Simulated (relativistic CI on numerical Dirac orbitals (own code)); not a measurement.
Es²⁸⁺: what numerical and physical settings do to a radial Dirac CI calculation

Reference input:

```
atom Es  Z=99  charge=28  electrons=71
nucleus A=252  rms_radius_fm=5.8505
hamiltonian dirac-coulomb  breit=on  qed=on  c_scale=1
orbitals kli  potential=per-configuration
slater_scale 1
correlation none
mixing on
grid step=0.0125 r_max=6.9
scf mixing=0.4 start=green max_iterations=150 tolerance=2e-08 node_fill=0.05
configurations
  [Xe] 4f14 5d3
  [Xe] 4f14 5d2 5f
end
```

Computed lowest total energy -33553.81589 Ha, first excitation 124276.6 cm⁻¹, 24 SCF steps. Runs with settings changed; * marks those that are bad on purpose (the QED terms keep the true α when c is scaled):

```
                                            Changed    Outcome    Lowest level    ΔE (Ha)  First excitation (cm⁻¹)  SCF steps                                                       Message
Breit term off, speed of light × 2, grid step 0.008  converged      5d3 4F_3/2       2670                  21336.5         24                                                              
                                    grid step 0.008  converged      5d3 4F_3/2  -0.000189                 124276.6         24                                                              
       QED terms off, end of the grid at 10.35 bohr  converged      5d3 4F_3/2      -35.2                 123975.2         24                                                              
                      nuclear radius 5850.4766 fm *  converged  5d2.5f 4H°_7/2      18800                   7411.7         22                                                              
                                        charge 27 *    refused                                                              0  configuration [Xe] 4f14 5d3 has 71 electrons, the ion has 72
```
